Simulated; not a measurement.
Values are calculated unless marked as measured or tabulated.
U2+, 90 electrons, occupied as [Rn] 5f4 (the NIST ground configuration).

Code: a radial shooting solver on a logarithmic mesh with Libxc functionals. Model: scalar-relativistic Kohn-Sham, LDA (Slater exchange, Perdew-Wang correlation), spin-polarised, spherical densities, finite nucleus; open shells are filled with parallel spins first (spin-orbit coupling, left out, can overturn this in heavy ions); Fermi nuclear charge, rms radius 5.8571 fm.

Energy parts (hartree):
total: -27946.9165
kinetic: 32809.1903
electron-nucleus: -70678.8161
Hartree: 10380.5481
exchange-correlation: -457.8388

Orbitals (lengths in bohr, moments of r in powers of bohr; r(90%) holds 90 % of the orbital's charge):
orbital  occ.  eigenvalue (hartree)  r(90%)      <r^2>
1s down     1             -4257.154  0.0253  0.0002623
1s up       1             -4257.154  0.0253  0.0002623
2s up       1             -796.4038  0.0896   0.003918
2s down     1             -796.4033  0.0896   0.003917
2p up       3             -662.5246  0.0874   0.003498
2p down     3             -662.5242  0.0874   0.003498
3s up       1             -201.3152   0.217    0.02509
3s down     1             -201.3040   0.217    0.02509
3p up       3             -164.1281   0.228    0.02687
3p down     3             -164.1165   0.228    0.02687
3d up       5             -131.6798   0.214    0.02237
3d down     5             -131.6705   0.214    0.02237
4s up       1             -51.49757   0.458     0.1159
4s down     1             -51.48907   0.458     0.1159
4p up       3             -39.33920   0.498     0.1353
4p down     3             -39.33139   0.498     0.1353
4d up       5             -27.05535   0.530     0.1476
4d down     5             -27.04684   0.530     0.1476
4f up       7             -14.02540   0.550     0.1474
4f down     7             -14.01336   0.550     0.1473
5s up       1             -11.71684   0.943     0.4982
5s down     1             -11.67682   0.941     0.4968
5p up       3              -7.95281    1.07     0.6356
5p down     3              -7.90087    1.07     0.6332
5d up       5              -3.99199    1.29     0.8946
5d down     5              -3.92684    1.29     0.8905
6s up       1              -2.17070    2.11      2.452
6s down     1              -2.09798    2.12      2.477
6p up       3              -1.28252    2.64      3.765
6p down     3              -1.22333    2.68      3.851
5f up       4              -0.52487    2.51      2.889
5f down     0              -0.45750    2.64      3.142

The highest occupied level is 5f up at -14.282 eV. The electron density at the nucleus is 6.736e+06 e/bohr^3 (large components only). The spin density at the nucleus is -12.92 e/bohr^3 (1s 0.03, 2s -1.19, 3s -5.69, 4s 4.40, 5s -28.27, 6s 17.80). The density falls to 0.001 e/bohr^3 at r = 3.83 bohr.

Time and hardware: the calculation behind this needed 3.7 s (wall time) on one thread (processor not recorded).
